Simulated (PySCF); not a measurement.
Level of theory: ωB97X-D3(BJ)/def2-TZVP // B3LYP-D3(BJ)/def2-SVP (PySCF). Gas-phase values, no solvent. One relaxed conformer stands for a flexible species; it need not be the lowest. Delta-SCF ions had no search for a lower state. Excitations are Tamm–Dancoff values on a coarser integration grid. The basis has no diffuse functions, so Rydberg states are missing or too high.

Reference species (SMILES): `C=C(S)c1cccc([SiH3])c1` (C–C–S–H torsion 11°, S–C–C–C torsion 39°) (neutral, multiplicity 1).

```json
{
 "S1–T1 gap (TDA)": "1.68 eV",
 "S1 oscillator strength": "0.003",
 "vertical ionisation energy (Delta-SCF)": "8.41 eV"
}
```

Changed species: `C=C(S)c1ccc([SiH3])cc1` (C–C–S–H torsion -11°, S–C–C–C torsion -38°).

Task: Give the shifts of the S1–T1 gap (TDA), S1 oscillator strength and vertical ionisation energy (Delta-SCF).

Result: the S1–T1 gap (TDA) rises by 0.10 eV, to 1.78 eV; the S1 oscillator strength rises by 0.013, to 0.016; the vertical ionisation energy (Delta-SCF) stays essentially unchanged.
